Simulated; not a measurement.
Values are calculated unless marked as measured or tabulated.
Q: All-electron atom: the einsteinium ion Es59+ in [Kr] 4d4. Code: a radial shooting solver on a logarithmic mesh with Libxc functionals. Model: scalar-relativistic Kohn-Sham, exchange-only LDA, spin-polarised, spherical densities, point nucleus; open shells are filled with parallel spins first (spin-orbit coupling, left out, can overturn this in heavy ions). Some entries of the table are withheld. Estimate them.

| orbital | occ. | eigenvalue (eV) | r(max) (bohr) | <1/r> (bohr^-1) |
|---|---|---|---|---|
| 1s up | 1 | -142632.2 | 0.007041 | 141.8 |
| 1s down | 1 | -142631.9 | 0.007041 | 141.8 |
| 2s up | 1 | -30154.27 | 0.04289 | 33.44 |
| 2s down | 1 | -30147.62 | 0.04289 | 33.45 |
| 2p up | 3 | -24950.02 | 0.03757 | 26.57 |
| 2p down | 3 | -24944.00 | 0.03756 | 26.57 |
| 3s up | 1 | -10168.64 | 0.1215 | 12.35 |
| 3s down | 1 | -10163.91 | 0.1215 | 12.36 |
| 3p up | 3 | -8737.230 | 0.1261 | 10.46 |
| 3p down | 3 | -8732.075 | 0.1261 | 10.47 |
| 3d up | 5 | -7677.436 | (1) | 9.612 |
| 3d down | 5 | -7670.985 | (2) | 9.613 |
| 4s up | 1 | -4728.808 | 0.2590 | 5.891 |
| 4s down | 1 | -4712.361 | 0.2589 | 5.892 |
| 4p up | 3 | -4207.949 | 0.2758 | 5.183 |
| 4p down | 3 | -4191.738 | 0.2757 | 5.179 |
| 4d up | 4 | (3) | 0.2710 | 4.800 |
| 4d down | 0 | (4) | 0.2709 | 4.798 |

A: 
(1) 3d up r(max) (bohr): 0.1031
(2) 3d down r(max) (bohr): 0.1031
(3) 4d up eigenvalue (eV): -3787.400
(4) 4d down eigenvalue (eV): -3771.094

Timing: the calculation behind this needed 0.22 s of wall time on one thread (processor not recorded).
